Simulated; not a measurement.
Program: an electronic-structure code. Geometries: PBE0-D4/def2-TZVP. ΔE: electronic, gas phase. CCSD(T)/CBS adds triple-zeta CCSD(T) − MP2 to the extrapolated MP2 energy (def2 sets, frozen cores). Functionals use def2-TZVPP. One conformer a species, not always the lowest.

Consider the formal exchange of groups at a B–C bond: `FCCBS` + `C[S][AlH2]` → `[AlH2][S]BS` + `CCCF`.

**Question.** Is it downhill or uphill in electronic energy at CCSD(T)/CBS, and by how much? (An estimate is asked.)

**Answer.** The program gave: Downhill: ΔE = -78.7 kJ/mol.

**Question.** What do these levels give: r2SCAN-D4, MP2/def2-TZVPP, HF/def2-QZVPP, MP2/def2-QZVPP, HF/CBS(def2), MP2/CBS(def2)? (Estimate.)

**Answer.** The calculation gave: r2SCAN-D4 -79.1, MP2/def2-TZVPP -84.0, HF/def2-QZVPP -71.6, MP2/def2-QZVPP -83.4, HF/CBS(def2) -71.6, MP2/CBS(def2) -83.3 kJ/mol.

Largest T1 diagnostic among the species: 0.014.

In def2-TZVPP, CCSD(T) changes the Hartree–Fock value by −7.4 kJ/mol (the triples alone add −1.8 kJ/mol) and MP2 changes it by −11.9 kJ/mol. The D4 term adds −3.5 kJ/mol with B3LYP and −1.7 kJ/mol with PBE0; it sums over pairs of atoms, weighted by their polarisabilities, and B3LYP, whose exchange is more repulsive, gets the larger term.

B3LYP here is the variant with VWN-RPA as its local correlation; programs differ in this.

Wall-clock times of runs on species here (8 to 11 atoms): PBE0-D4/def2-TZVPP single point (4 runs), 1.7 to 4.4 s each; PBE0-D4/def2-TZVP vibrational analysis (3 runs), 71 s to 2.4 min each. They ran on 2 to 4 threads of various AMD EPYC, Arm Neoverse and Intel Xeon processors. The hosts were shared, so the times are rough. The program was a development build.
